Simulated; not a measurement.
Q: The mean radii <r> (bohr) of the occupied orbitals of an atom or ion are listed with their occupations. All-electron calculation, scalar-relativistic Kohn-Sham, exchange-only LDA, spin-polarised, spherical densities, point nucleus. Program: a radial shooting solver on a logarithmic mesh with Libxc functionals.

orbital  occ.      <r>
1s          2  0.01233
2s          2  0.05026

Name the element and its charge. Open shells, if any, are filled with parallel spins first.

A: Z = 98, californium, charge +94: Cf94+ in [He] 2s2. The 1s radius gives Z: for a bare nucleus <r> = (2 gamma + 1)/(2Z) with gamma = sqrt(1 - (Z/c)^2), 0.01223 bohr for Z = 98, and screening makes it slightly larger (0.01233 here). The occupations add up to 4, and the charge is Z minus that.

Run time: the calculation behind this took 0.06 s on one thread (processor not recorded).
